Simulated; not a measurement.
Values are calculated unless marked as measured or tabulated.
All-electron atom: neutral tennessine in [Rn] 5f14 6d10 7s2 7p5 (a chosen configuration; the ground configuration is not known).

Code: a radial shooting solver on a logarithmic mesh with Libxc functionals. Model: scalar-relativistic Kohn-Sham, TASK exchange with Perdew-Wang LDA correlation, spin-polarised, spherical densities, finite nucleus; open shells are filled with parallel spins first (spin-orbit coupling, left out, can overturn this in heavy ions); meta-GGA in the generalised Kohn-Sham scheme; Fermi nuclear charge, rms radius 6.13 fm (estimated from 0.836 A^(1/3) + 0.57 fm).

Energy parts (eV):
| part | energy |
|---|---|
| total | -1439347.88 |
| kinetic | 1989926.31 |
| electron-nucleus | -3911782.07 |
| Hartree | 502550.76 |
| exchange-correlation | -20042.88 |

Orbitals (lengths in bohr, moments of r in powers of bohr; r(90%) holds 90 % of the orbital's charge):
orbital  occ.  eigenvalue (eV)  r(90%)
1s up       1        -217538.5  0.0173
1s down     1        -217538.5  0.0173
2s up       1        -45389.73  0.0601
2s down     1        -45389.73  0.0601
2p up       3        -32903.57  0.0647
2p down     3        -32903.56  0.0647
3s up       1        -12335.61   0.147
3s down     1        -12335.60   0.147
3p up       3        -9021.595   0.166
3p down     3        -9021.587   0.166
3d up       5        -7194.872   0.159
3d down     5        -7194.865   0.159
4s up       1        -3628.565   0.303
4s down     1        -3628.554   0.303
4p up       3        -2556.042   0.348
4p down     3        -2556.030   0.348
4d up       5        -1860.590   0.368
4d down     5        -1860.577   0.368
4f up       7        -1239.118   0.358
4f down     7        -1239.105   0.358
5s up       1        -999.0474   0.583
5s down     1        -999.0208   0.583
5p up       3        -637.4330   0.687
5p down     3        -637.4088   0.687
5d up       5        -378.1868   0.782
5d down     5        -378.1577   0.782
6s up       1        -212.5136    1.16
6s down     1        -212.4538    1.16
5f up       7        -143.2190   0.932
5f down     7        -143.1805   0.932
6p up       3        -107.2256    1.46
6p down     3        -107.1896    1.45
6d up       5         -32.6951    1.99
6d down     5         -32.5488    1.97
7s up       1         -26.7474    2.72
7s down     1         -26.3217    2.71
7p up       3          -6.9739    4.11
7p down     2          -6.1736    4.15

The highest occupied level is 7p down at -6.174 eV. The electron density at the nucleus is 6.568e+07 e/bohr^3 (large components only). The density falls to 0.001 e/bohr^3 at r = 4.79 bohr.

Time and hardware: the run behind this took 0.27 s (wall time) on one thread (processor not recorded).
